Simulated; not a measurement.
Species: neutral oganesson. Configuration: [Rn] 5f14 6d10 7s2 7p6 (a chosen configuration; the ground configuration is not known). Calculated with a radial shooting solver on a logarithmic mesh with Libxc functionals: scalar-relativistic Kohn-Sham, LDA (Slater exchange, Perdew-Wang correlation), spin-polarised, spherical densities, finite nucleus; Fermi nuclear charge, rms radius 6.14 fm (estimated from 0.836 A^(1/3) + 0.57 fm).

Unscreened Slater integrals over Kohn-Sham orbitals (hartree). They are taken over the spin-up orbitals.

| integral | value |
|---|---|
| F0(7p,7p) | 0.33558 |
| F2(7p,7p) | 0.18145 |
| F0(7p,7s) | 0.39000 |
| G1(7p,7s) | 0.18199 |
| F0(7p,6d) | 0.41217 |
| F2(7p,6d) | 0.14027 |
| G1(7p,6d) | 0.053383 |
| G3(7p,6d) | 0.045060 |
| F0(7p,6p) | 0.42407 |
| F2(7p,6p) | 0.10618 |
| G0(7p,6p) | 0.015593 |
| G2(7p,6p) | 0.022019 |
| F0(7s,7s) | 0.50285 |
| F0(7s,6d) | 0.56663 |
| G2(7s,6d) | 0.18565 |
| F0(7s,6p) | 0.59998 |
| G1(7s,6p) | 0.080122 |
| F0(6d,6d) | 0.69297 |
| F2(6d,6d) | 0.37433 |
| F4(6d,6d) | 0.25508 |
| F0(6d,6p) | 0.77178 |
| F2(6d,6p) | 0.39444 |
| G1(6d,6p) | 0.45349 |
| G3(6d,6p) | 0.28883 |
| F0(6p,6p) | 0.89832 |
| F2(6p,6p) | 0.49319 |

The run behind this needed 0.46 s on one thread (processor not recorded).
